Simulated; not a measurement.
Results of a calculation; reference values are marked as such.
All-electron atom: Cm45+ in [Kr] 4d10 4f5.

Code: a radial shooting solver on a logarithmic mesh with Libxc functionals. Model: Dirac Kohn-Sham, relativistic LDA (MacDonald-Vosko exchange, VWN5 correlation), spin-unpolarised, spherical densities, finite nucleus; open shells fill j = l - 1/2 first; Fermi nuclear charge, rms radius 5.8153 fm.

Energy parts (hartree):
| part | energy |
|---|---|
| total | -29983.5586 |
| kinetic | 37649.3680 |
| electron-nucleus | -74437.9531 |
| Hartree | 7147.2916 |
| exchange-correlation | -342.2650 |

Orbitals (lengths in bohr, moments of r in powers of bohr; r(90%) holds 90 % of the orbital's charge):
| orbital | occ. | eigenvalue (hartree) | r(90%) | <r> |
|---|---|---|---|---|
| 1s1/2 | 2 | -4750.957 | 0.0240 | 0.01288 |
| 2s1/2 | 2 | -960.5802 | 0.0844 | 0.05316 |
| 2p1/2 | 2 | -931.4733 | 0.0728 | 0.04277 |
| 2p3/2 | 4 | -760.1078 | 0.0870 | 0.05349 |
| 3s1/2 | 2 | -298.0716 | 0.204 | 0.1380 |
| 3p1/2 | 2 | -284.6751 | 0.196 | 0.1292 |
| 3p3/2 | 4 | -244.2663 | 0.221 | 0.1479 |
| 3d3/2 | 4 | -223.1535 | 0.197 | 0.1271 |
| 3d5/2 | 6 | -215.0815 | 0.204 | 0.1326 |
| 4s1/2 | 2 | -124.1425 | 0.410 | 0.2876 |
| 4p1/2 | 2 | -118.0190 | 0.409 | 0.2834 |
| 4p3/2 | 4 | -105.8769 | 0.451 | 0.3146 |
| 4d3/2 | 4 | -96.25556 | 0.445 | 0.3038 |
| 4d5/2 | 6 | -93.89853 | 0.456 | 0.3123 |
| 4f5/2 | 5 | -81.86444 | 0.428 | 0.2856 |
| 4f7/2 | 0 | -81.15515 | 0.432 | 0.2893 |

The highest occupied level is 4f5/2 at -2227.6 eV. The electron density at the nucleus is 8.494e+06 e/bohr^3. The density falls to 0.001 e/bohr^3 at r = 0.91 bohr.

Cost: the run behind this took 0.12 s on one thread (processor not recorded).
